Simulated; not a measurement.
Compare A (`CB[BH][AlH][NH2]`) with its isomer B (`B[CH]([AlH2])BN`).

Calculated with an electronic-structure code (gas phase, PBE0-D4/def2-TZVP geometries, no zero-point term in ΔE). CCSD(T)/CBS adds triple-zeta CCSD(T) − MP2 to the extrapolated MP2 energy (def2 sets, frozen cores). DFT in def2-TZVPP. B3LYP here is the variant with VWN-RPA as its local correlation; programs differ in this. Each species was taken in one conformer, which may not be the lowest. Close contacts that the SMILES don't draw, and that count in the energies: H···B 1.32 Å in `CB[BH][AlH][NH2]`.

A:

Z-matrix (Å, degrees):
```
C
B 1 1.551
H 1 1.094 2 110.2
H 1 1.093 2 110.5 3 -118.4
H 1 1.095 2 113.5 3 120.4
B 2 1.470 1 171.5 3 -103.8
Al 2 2.360 1 109.7 3 -156.0
H 2 1.387 1 119.4 3 -58.8
H 6 1.181 2 171.2 1 133.9
N 7 1.767 2 125.1 1 -110.4
H 7 1.589 2 110.9 1 38.7
H 10 1.007 7 124.9 2 -31.1
H 10 1.007 7 124.7 2 152.7
```

B:

```xyz
13

B     1.7310    0.6553    0.1131
C     0.7299   -0.4699    0.0872
Al   -0.3670    0.2333    1.6293
B    -0.5906   -0.1291   -0.6214
N    -1.2011   -0.7345   -1.7090
H     1.3640    1.7975    0.0213
H     2.9043    0.4479    0.2449
H     1.0901   -1.4964    0.0952
H    -0.1613    1.6637    2.2659
H    -1.3679   -0.8166    2.2714
H    -1.2673    0.7901   -0.1090
H    -2.0990   -0.4596   -2.0662
H    -0.7651   -1.4818   -2.2227
```

Problem. Which is lower in electronic energy at CCSD(T)/CBS, and by how much? (Estimate.)

Solution. The program gave: B, by 18.2 kcal/mol.

Problem. Give E(B) − E(A) in kcal/mol with r2SCAN-D4, B3LYP-D4, MP2/def2-TZVPP, B3LYP, ωB97M-V, CCSD(T)/def2-TZVPP, PBE0-D4. (Best estimate.)

Solution. The calculation gave: r2SCAN-D4 -17.5, B3LYP-D4 -20.8, MP2/def2-TZVPP -19.0, B3LYP -20.0, ωB97M-V -20.8, CCSD(T)/def2-TZVPP -19.5, PBE0-D4 -18.1. None reverses the order clearly.

Largest T1 diagnostic: 0.013.

From PBE to PBE0 (25 % exact exchange), in def2-TZVPP and without D4, E(B) − E(A) moves by −2.6 kcal/mol. In def2-TZVPP, CCSD(T) changes the Hartree–Fock value by +11.0 kcal/mol (the triples alone add +1.4 kcal/mol) and MP2 changes it by +11.5 kcal/mol.

Wall times of runs on species here (13 atoms): PBE0-D4/def2-TZVPP single point (2 runs), 3.3 to 5.5 s each; B3LYP-D4/def2-TZVPP single point (2 runs), 5.5 to 8.5 s each; B97M-V/def2-TZVPP single point, 9.5 s; wB97M-V/def2-TZVPP single point (2 runs), 12 to 18 s each; PBE0-D4/def2-TZVP vibrational analysis, 2.9 min; CCSD(T)/def2-TZVPP single point (2 runs), 2.4 to 3.6 min each. They ran on 4 threads of AMD EPYC 7R43 or Arm Neoverse V1 (where recorded). Some hosts were shared with other jobs. The program was a development build.
